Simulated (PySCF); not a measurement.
## Dipole moment and polarisability of `C=CC(=O)OC1CC1`

Species: C6H8O2.
Geometry (GFN2-xTB, Å), atoms numbered from 1 in this order:
```xyz
16
C6H8O2 angstrom
C      3.4805    0.0695   -0.0761
C      2.2506    0.4491    0.2367
C      1.0727   -0.3150   -0.2273
O      1.1084   -1.3055   -0.9153
O     -0.0549    0.2487    0.2285
C     -1.2807   -0.3555   -0.1132
C     -2.4395    0.5530   -0.3774
C     -2.3884   -0.2550    0.8869
H      4.3517    0.6108    0.2505
H      3.6356   -0.8113   -0.6781
H      2.0343    1.3191    0.8378
H     -1.1505   -1.2574   -0.6992
H     -2.2626    1.6140   -0.2994
H     -3.1372    0.2728   -1.1506
H     -3.0522   -1.0978    0.9982
H     -2.1753    0.2696    1.8048
```

Level: PBE0/def2-SVPD (PySCF), static field, nuclei fixed, core orbitals frozen in the response. The polarisability tensor in these axes (au):

```
x   110.55  -2.54  -4.21
y    -2.54  65.29   4.53
z    -4.21   4.53  62.45
```

Task: Diagonalise the tensor; give its mean and Δα, where Δα² is half the sum of the squared differences of the eigenvalues.

Result: Principal values 59.05, 68.13 and 111.11 au; mean 79.43 au = 11.77 Å³ = 13.10 × 10⁻⁴⁰ C²·m²/J; Δα = 48.16 au (61 % of the mean).

Task: What is the dipole moment, and where does it point?

Result: (-0.47, 1.48, 1.06) D, 1.88 D in size, pointing from the negative to the positive side. Measured along this direction, the outermost atoms are H10 and O4 at the negative end and H16 and H13 at the positive end.

Task: Along which axes do the principal values lie, and how far do the nuclei extend along each?

Result: Largest value along (0.99, -0.06, -0.09), where the nuclei span 7.32 Å; middle along (0.11, 0.81, 0.57), 3.31 Å; least along (0.04, -0.58, 0.82), 2.59 Å. The response follows the extents in order.

Task: Sum over states: ᾱ = Σ f/ω², ω in Eh. What share falls to these 6 lowest TDDFT singlets (eV, f)? 4.93, 0.0001; 5.66, 0.1806; 6.44, 0.3535; 6.60, 0.0008; 7.38, 0.0009; 7.66, 0.0014.

Result: They add up to 10.54 au, 13.3 % of the 79.43 au; the largest single term is 6.32 au, from the state at 6.44 eV. Terms in order: 0.00, 4.17, 6.32, 0.01, 0.01, 0.02 au. Higher excitations give the rest. The strengths listed sum to 0.537.

Task: What would n − 1 = 2πNα be for an ideal gas of these molecules at 350 K and 1 atm, electronic part alone?

Result: N = p/kT = 2.0968 × 10¹⁹ cm⁻³, so n − 1 = 2π × N × 11.77 × 10⁻²⁴ cm³ = 1551 × 10⁻⁶ at long wavelengths, for an ideal gas.

Task: Rayleigh depolarisation ratio (linearly polarised light, static tensor)?

Result: ρ = 3Δα²/(45ᾱ² + 4Δα²) = 6958.3/(283906 + 9277.7) = 0.0237.

Isolated species at its GFN2-xTB geometry (one conformer only).

The TDDFT PBE0/def2-SVPD run behind this (16 atoms in its input) took 24 s on one thread of AMD EPYC 9R45, with a peak memory of 0.92 GiB. The host was shared with other jobs, which can slow a run.
